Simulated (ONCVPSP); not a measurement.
# Transferability test, ONCV potential for gallium

| Property | Result |
| --- | --- |
| Element | gallium |
| Generator | ONCVPSP 4.0.1 |
| Type | optimised norm-conserving Vanderbilt (ONCV) |
| Functional | PBE |
| Relativity | scalar-relativistic |
| Frozen core | [Ne] |
| Valence charge | 21 |
| Reference configuration | 3s2 3p6 3d10 4s2 4p1 |
| Partial waves | 3s+4s: rc 0.95 bohr, ncon 3, nbas 6, qcut 13.6 1/bohr, 2 projectors; 3p+4p: rc 1.25 bohr, ncon 4, nbas 8, qcut 10.3 1/bohr, 2 projectors; 3d: rc 0.80 bohr, ncon 4, nbas 9, qcut 19.4 1/bohr, 1 projector |
| Local potential | polynomial inside 0.80 bohr (lpopt 5, dvloc0 1 Ha) |
| Core correction | none |

Energies are relative to the spin-unpolarised reference configuration 3s2 3p6 3d10 4s2 4p1; without spin polarisation the order of configurations can differ from experiment. Not all tests gave a result: 1 of 4 tests not solved or not reliable.

| valence configuration | charge | ΔE all-electron (eV) | error AE − PS (meV) |
| --- | --- | --- | --- |
| 3s2 3p6 3d10 4s2 4p0 | +1 | 5.688 | -0.5 |
| 3s2 3p6 3d10 4s1 4p0 | +2 | 26.817 | -1.5 |
| 3s2 3p6 3d10 4s1 4p1 | +1 | 13.061 | -0.5 |

Levels in the configuration 3s2 3p6 3d10 4s1 4p0:

| level | all-electron (eV) | pseudo (eV) |
| --- | --- | --- |
| 3s | -168.459 | -168.450 |
| 3p | -119.196 | -119.193 |
| 3d | -39.358 | -39.361 |
| 4s | -26.070 | -26.068 |

The ONCVPSP run behind this needed 4.6 s (wall time) on one thread (processor not recorded).
